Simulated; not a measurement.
Gas-phase electronic energies from the program, PBE0-D4/def2-TZVP geometries. CCSD(T)/CBS is the MP2 limit (def2-TZVPP, def2-QZVPP) plus CCSD(T) − MP2 in def2-TZVPP, frozen cores. DFT in def2-TZVPP. B3LYP here is the variant with VWN-RPA as its local correlation; programs differ in this. def2 core potentials past Kr. For Sb outer-core shells are correlated without core-valence functions, which leaves a few kJ/mol of doubt a bond. One conformer a species, not always the lowest.

`[SiH3][SbH2]` + `NC1(F)C=C[SiH2]1` → `N[SiH2][SbH2]` + `FC1C=C[SiH2]1`  (redistribution)

```
             level  ΔE (kJ/mol)  difference from CCSD(T)/CBS
            PBE-D4        -59.7                         13.2
         r2SCAN-D4        -66.1                          6.8
           PBE0-D4        -64.9                          8.0
          B3LYP-D4        -68.2                          4.7
           ωB97X-V        -65.3                          7.6
           ωB97M-V        -68.6                          4.3
            B2PLYP        -71.5                          1.4
               PBE        -60.7                         12.2
            r2SCAN        -66.5                          6.4
              PBE0        -65.8                          7.1
             B3LYP        -69.7                          3.2
     HF/def2-TZVPP        -77.1                         -4.2
    MP2/def2-TZVPP        -74.0                         -1.1
SCS-MP2/def2-TZVPP        -73.5                         -0.6
   CCSD/def2-TZVPP        -71.1                          1.8
CCSD(T)/def2-TZVPP        -68.7                          4.2
     HF/def2-QZVPP        -78.6                         -5.7
    MP2/def2-QZVPP        -77.0                         -4.1
SCS-MP2/def2-QZVPP        -76.5                         -3.6
      HF/CBS(def2)        -78.8                         -5.9
     MP2/CBS(def2)        -78.2                         -5.3
    CCSD/CBS(def2)        -75.3                         -2.4
       CCSD(T)/CBS        -72.9                            0
```

Largest T1 diagnostic among the species: 0.014.

From PBE to PBE0 (25 % exact exchange), in def2-TZVPP and without D4, ΔE moves by −5.0 kJ/mol. In def2-TZVPP, CCSD(T) changes the Hartree–Fock value by +8.4 kJ/mol (the triples alone add +2.4 kJ/mol) and MP2 changes it by +3.1 kJ/mol.

CCSD(T)/CBS has its own doubt, a few kJ/mol and more with outer-core shells, so smaller differences from it don't rank the levels.

Wall times of runs on species here (7 to 12 atoms): PBE-D4/def2-TZVPP single point (4 runs), 2.1 to 3.3 s each on 2 to 4 threads; B3LYP-D4/def2-TZVPP single point (4 runs), 3.4 to 7 s each on 2 to 4 threads; CCSD(T)/def2-QZVPP single point, 6.5 s on one NVIDIA H100 GPU, with 2 threads; B97M-V/def2-TZVPP single point (3 runs), 6.5 to 13 s each on 2 to 4 threads; PBE0-D4/def2-TZVP relaxation (4 runs), 16 to 36 s each on 2 to 4 threads; PBE0-D4/def2-TZVP vibrational analysis (3 runs), 92 s to 4 min each on 2 to 4 threads. The processor was Arm Neoverse V1 (where recorded). Some hosts and some GPUs were shared with other jobs. The program was a development build.
